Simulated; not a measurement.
The numbers below are computed, except where a source is named.
U3+, configuration [Rn] 5f3. Code: a radial shooting solver on a logarithmic mesh with Libxc functionals. Model: scalar-relativistic Kohn-Sham, r2SCAN, spin-polarised, spherical densities, finite nucleus; open shells are filled with parallel spins first (spin-orbit coupling, left out, can overturn this in heavy ions); meta-GGA in the generalised Kohn-Sham scheme; Fermi nuclear charge, rms radius 5.8571 fm.

Normalised radial functions P(r) = r R(r), r in bohr:

r           6s up  6s down  5f down
0.002752   0.1139   0.1124   0.0000
0.004273   0.1290   0.1272   0.0000
0.006634   0.1253   0.1236   0.0000
0.0103     0.0840   0.0828   0.0001
0.01599   -0.0103  -0.0101   0.0006
0.02483   -0.1369  -0.1350   0.0029
0.03856   -0.1936  -0.1910   0.0120
0.05987   -0.0356  -0.0351   0.0441
0.09297    0.2433   0.2400   0.1327
0.1444     0.1316   0.1298   0.2985
0.2241    -0.3488  -0.3441   0.4346
0.348     -0.0538  -0.0527   0.2637
0.5404     0.5623   0.5541  -0.3021
0.839     -0.1942  -0.1952  -0.8143
1.313     -0.9994  -0.9913  -0.8321
2.039     -0.5777  -0.5867  -0.5157
3.166     -0.0962  -0.1050  -0.1891
4.916     -0.0032  -0.0038  -0.0342

6s up: eigenvalue -72.271 eV, 5 radial nodes at r = 0.0154, 0.0633, 0.163, 0.358, 0.782 bohr, <r> = 1.47 bohr, 90 % of the charge inside 2.08 bohr. 6s down: eigenvalue -70.212 eV, 5 radial nodes at r = 0.0154, 0.0633, 0.163, 0.358, 0.781 bohr, <r> = 1.48 bohr, 90 % of the charge inside 2.11 bohr. 5f down (empty): eigenvalue -23.820 eV, 1 radial node at r = 0.438 bohr, <r> = 1.42 bohr, 90 % of the charge inside 2.27 bohr.

Timing: the calculation behind this took 0.37 s of wall time on one thread (processor not recorded).
